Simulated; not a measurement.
Trial structure: CH9NSi2 (intended: SMILES CN[SiH2][SiH3]), positions of C1 and N2 exchanged.

```xyz
13

C     -1.2319    -0.3851    -0.5369
N     -1.5112     1.0251    -0.2762
Si     0.0993    -0.9528     0.5315
Si     2.0536    -0.1358    -0.1814
H     -2.3500     1.3567    -0.9237
H     -1.8055     1.1863     0.7849
H     -0.6256     1.6493    -0.5228
H     -2.0836    -0.9300    -0.2704
H      0.1581    -2.4213     0.4912
H     -0.1457    -0.5203     1.9159
H      3.1360    -0.6408     0.6762
H      2.0229     1.3328    -0.1191
H      2.2836    -0.5641    -1.5690
```
Charge 0, spin multiplicity 1.

Method: PBE0/def2-TZVP, restricted.

After 16 energy evaluations the energy has fallen by 19.3 kcal/mol and it keeps the bonding that the shown geometry already has, which is not the intended one. The end point (C1): minimum.

Final geometry:
```xyz
13

C     -1.3501    -0.3943    -0.2366
N     -1.3817     1.0899    -0.2731
Si     0.0090    -1.1851     0.6355
Si     1.9227    -0.0872    -0.1828
H     -1.8682     1.4296    -1.1026
H     -1.7996     1.5726     0.5343
H     -0.4158     1.4249    -0.3479
H     -2.3622    -0.7860    -0.2196
H      0.0647    -2.6292     0.2714
H      0.1442    -1.1674     2.1439
H      3.0822     0.0328     0.7466
H      1.5411     1.3410    -0.4952
H      2.4138    -0.6416    -1.4737
```

Another start of this set ends 63.7 kcal/mol lower at this level (the intended structure, SMILES CN[SiH2][SiH3]; C1). Bonds are judged by distance (1.2 times the sum of covalent radii, 1.32 for bridging hydrogen, 1.5 where pieces are held stiffly; atoms across a flat four-ring of two O, N, S or halogen bridges, and doubly bridged s-block atoms, are not joined).
